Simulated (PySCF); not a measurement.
BClH5NO2, neutral, multiplicity 1. Atoms are numbered in the order given.

```xyz
10

B     -0.1389    -0.3972     0.0393
Cl    -0.0587     1.5030     0.2416
O      0.1117    -1.0432     1.2650
H      0.3079    -0.3985     1.9492
O     -1.2117    -0.8757    -0.7276
H     -1.9704    -1.0311    -0.1588
N      1.1376    -0.6611    -0.9741
H      1.3008    -1.6669    -1.0475
H      1.9786    -0.1990    -0.6294
H      0.9128    -0.2912    -1.8985
```
Charge 0, spin multiplicity 1.

The structure is a stationary point at PBE0-D3(BJ)/def2-SVP. Other conformers were not sampled.

These are PBE/def2-TZVP run with PySCF values and carry that method's errors.

ESP charges are fitted to the potential on shells at 1.4 to 2.0 van der Waals radii. Atomic charges (e):

```
atom  meta-Löwdin    IAO  Mulliken  ESP fit
----  -----------  -----  --------  -------
B1            [?]   0.40      0.14     0.64
Cl2           [?]  -0.32     -0.33    -0.39
O3          -0.59  -0.63     -0.44    -0.68
H4           0.34   0.36      0.31     0.38
O5          -0.59  -0.62     -0.45    -0.67
H6           0.35   0.37      0.32     0.40
N7          -0.34  -0.47     -0.39    -0.83
H8            [?]   0.30      0.28     0.41
H9            [?]   0.31      0.28     0.36
H10           [?]   0.31      0.29     0.40
```

Problem. Complete the blanks. (An estimate is asked for; the answer gives what the named calculation found.)

Solution. 
- B1, meta-Löwdin: 0.33
- Cl2, meta-Löwdin: -0.33
- H8, meta-Löwdin: 0.27
- H9, meta-Löwdin: 0.27
- H10, meta-Löwdin: 0.28

Computed Mayer and Wiberg (Löwdin basis) orders of the bonds:
```tsv
bond	Mayer	Wiberg
B1–Cl2	1.03	1.72
B1–O3	1.31	1.87
O3–H4	0.87	0.96
B1–O5	1.28	1.88
O5–H6	0.89	0.96
B1–N7	0.62	1.04
N7–H8	0.90	0.90
N7–H9	0.91	0.90
N7–H10	0.90	0.90
```
